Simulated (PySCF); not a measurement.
arsenic trifluoride (AsF₃), singlet, geometry from GFN2-xTB; SVWN5/6-31G run with PySCF.

A correct input:

Here is a job for PySCF.
```python
from pyscf import gto, scf, dft

mol = gto.M(
    atom='''
F 
As 1 1.720098
F  2 1.720098 1 92.842653
F  2 1.720098 3 92.842653 1 -92.991118
''',
    basis='6-31g',
    verbose=4,
)

mf = dft.RKS(mol)
mf.xc = 'lda,vwn'
mf.kernel()
```

It converges to -2529.86546 Eh.

Edit:
```diff
     basis='6-31g',
+    max_memory=4,
 )
```

Q: What happens when this is run?

A: max_memory was typed in GB, but PySCF reads MB. The program accepts it and gives the same energy as the correct input, -2529.86546 Eh, so here the slip does no harm to the result. The run is slower, though: roughly 11 s against 4 s, on shared cores.

Edit:
```diff
 mf.xc = 'lda,vwn'
+mf.grids.level = 0
 mf.kernel()
```

Q: What happens when this is run?

A: grids.level = 0 is too coarse. The run ends without an error, but with the wrong result: -2529.84642 Eh against -2529.86546 Eh for the correct input (11.95 kcal/mol). Signs: electrons on the grid 59.990 in place of 60.000.
